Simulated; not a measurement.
Reactions of C$_{3}$H$_{8}$FN (`CNC(C)F`).

Computed with an electronic-structure code on PBE0-D4/def2-TZVP structures; ΔE is electronic, products minus reactants. CBS: MP2 limit from def2 TZ/QZ plus the TZ coupled-cluster correction, frozen cores. This one scheme is used for every species. Functionals use def2-TZVPP. Triplets are unrestricted, without spin–orbit coupling. For Ge outer-core shells are correlated without core-valence functions, which leaves a few kJ/mol of doubt a bond. Scalar relativity is left out up to krypton. One conformer a species, not always the lowest.

```csv
reaction,ωB97M-V (eV),CCSD/CBS(def2) (eV),B2PLYP (eV),MP2/CBS(def2) (eV),CCSD(T)/CBS(def2) (eV)
`CNC(C)F` + `C=CCCC` → `C=CC(C)CC` + `CC(N)F`,-0.35,-0.36,-0.31,-0.42,-0.37
`CNC(C)F` + H₂ → `CCNC` + H–F,-0.43,-0.60,-0.49,-0.61,-0.56
`CNC(C)F` → `CCNCF`,0.18,0.17,0.17,0.16,0.17
`CNC(C)F` + H₂S → `CC(F)S` + CH₃NH₂,0.32,0.30,0.30,0.27,0.29
`CNC(C)F` + H₂ → `CNCF` + CH₄,-0.50,-0.53,-0.57,-0.46,-0.49
`CNC(C)F` → `[CH2]` (triplet) + `CNCF`,4.76,4.61,4.60,4.85,4.73
`CNC(C)F` → `[CH2]` (triplet) + `CC(N)F`,4.24,4.09,4.12,4.32,4.21
`CNC(C)F` + `[CH3][Ge]([OH])([OH])[Cl]` → `C[O][Ge]([CH3])([OH])[Cl]` + `CNCF`,0.76,0.77,0.72,0.82,0.77
`CNC(C)F` + `O[SiH2][SiH2]Cl` → `CO[SiH2][SiH2]Cl` + `CNCF`,0.77,0.77,0.71,0.83,0.79
`CNC(C)F` + H₂O → `CNC(O)F` + CH₄,0.11,0.20,0.11,0.25,0.20
```

Largest T1 diagnostic: 0.011, for `[CH2]` (triplet).

Wall times of runs on species here (2 to 18 atoms): PBE0-D4/def2-TZVPP single point (20 runs), 0.05 to 15 s each on 2 to 4 threads, plus one NVIDIA H100 GPU for 2 of the runs; PBE0-D4/def2-TZVP vibrational analysis (15 runs), 0.15 s to 4.3 min each on 2 to 4 threads. They ran on various AMD EPYC, Arm Neoverse and Intel Xeon processors (where recorded). Some hosts and some GPUs were shared with other jobs. The program was a development build.
